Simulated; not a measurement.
Pd4+, 42 electrons, occupied as [Kr] 4d6. Calculated with a radial shooting solver on a logarithmic mesh with Libxc functionals: Dirac Kohn-Sham, PBEsol, spin-unpolarised, spherical densities, finite nucleus; open shells are shared between the two j in proportion to 2j + 1; Fermi nuclear charge, rms radius 4.5318 fm.

Radial electron density D(r) = 4 pi r^2 rho(r):

```
   r/bohr * D(r) (the largest magnitude, 73, reaches the edge; | marks zero)
 0.002097 |  *
 0.002731 |    *
 0.003556 |       *
 0.004593 |          *
 0.005981 |               *
 0.007788 |                     *
  0.01014 |                             *
  0.01321 |                                    *
  0.01706 |                                         *
  0.02221 |                                            *
  0.02892 |                                          *
  0.03766 |                                      *
  0.04904 |                                      *
  0.06335 |                                           *
  0.08249 |                                                    *
   0.1074 |                                                      *
   0.1399 |                                             *
   0.1807 |                                    *
   0.2352 |                                       *
   0.3063 |                                           *
   0.3989 |                                 *
   0.5194 |                 *
   0.6709 |           *
   0.8736 |            *
    1.138 |         *
    1.481 |    *
    1.929 |*
    2.491 *
    3.244 *
    4.224 *
```

D(r) has 4 maxima, at r = 0.0224, 0.0984, 0.299, 0.874 bohr, and minima at 0.0446, 0.194, 0.682 bohr, inside which lie 2.04, 11.17, 29.10 electrons.

Time and hardware: the calculation behind this took 0.12 s of wall time on one thread (processor not recorded).
